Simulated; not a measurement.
Values are calculated unless marked as measured or tabulated.
All-electron atom: Md IV in [Rn] 5f12 (the NIST ground configuration).

Code: a radial shooting solver on a logarithmic mesh with Libxc functionals. Model: Dirac Kohn-Sham, LDA (Slater exchange, Perdew-Wang correlation), spin-unpolarised, spherical densities, finite nucleus; open shells are shared between the two j in proportion to 2j + 1; Fermi nuclear charge, rms radius 5.89 fm (estimated from 0.836 A^(1/3) + 0.57 fm).

Energy parts (eV):
| part | energy |
|---|---|
| total | -973952.76 |
| kinetic | 1262076.16 |
| electron-nucleus | -2576631.54 |
| Hartree | 355665.79 |
| exchange-correlation | -15063.17 |

Orbitals (lengths in bohr, moments of r in powers of bohr; r(max) is where P^2 peaks):
orbital     occ.  eigenvalue (eV)    r(max)  small-component weight
1s1/2          2        -145691.4  0.006785                1.59e-01
2s1/2          2        -28253.08   0.04186                3.82e-02
2p1/2          2        -27388.37   0.02892                3.85e-02
2p3/2          4        -21236.60   0.03910                3.11e-02
3s1/2          2        -7358.144    0.1189                1.33e-02
3p1/2          2        -6950.463    0.1092                1.33e-02
3p3/2          4        -5498.945    0.1292                1.11e-02
3d3/2          4        -4854.012   0.09853                1.10e-02
3d5/2          6        -4577.084    0.1037                1.05e-02
4s1/2          2        -1991.966    0.2635                5.00e-03
4p1/2          2        -1800.669    0.2583                4.91e-03
4p3/2          4        -1404.611    0.2961                4.06e-03
4d3/2          4        -1101.728    0.2825                3.85e-03
4d5/2          6        -1031.805    0.2928                3.66e-03
4f5/2          6        -632.2566    0.2435                3.31e-03
4f7/2          8        -612.7094    0.2480                3.23e-03
5s1/2          2        -482.8127    0.5342                1.76e-03
5p1/2          2        -402.8358    0.5440                1.66e-03
5p3/2          4        -298.6182    0.6189                1.33e-03
5d3/2          4        -181.3496    0.6533                1.11e-03
5d5/2          6        -165.9667    0.6767                1.04e-03
5f5/2    5.14286         -37.0033    0.7932                5.80e-04
5f7/2    6.85714         -34.7242    0.8101                5.50e-04
6s1/2          2         -91.4785     1.115                4.31e-04
6p1/2          2         -67.1344     1.202                3.51e-04
6p3/2          4         -50.3902     1.416                2.46e-04

The highest occupied level is 5f7/2 at -34.724 eV. The electron density at the nucleus is 1.322e+07 e/bohr^3. Summed over all electrons, <r^2> = 47.65 bohr^2, which gives a Langevin (diamagnetic) susceptibility term of -37.7 x 10^-6 cm^3/mol. The density falls to 0.001 e/bohr^3 at r = 3.29 bohr. For comparison, the ionisation energy in NIST's Atomic Spectra Database is 40.0 eV (semi-empirical). In exact Kohn-Sham theory the highest level is minus the ionisation energy, but local and semilocal functionals leave it too shallow, through self-interaction and a potential that decays too fast; potentials with the right tail come closer.

Beside tabulated values, note that spin-unpolarised runs miss the spin-polarisation part of the exchange energy of open shells.

The run behind this needed 0.21 s of wall time on one thread (processor not recorded).
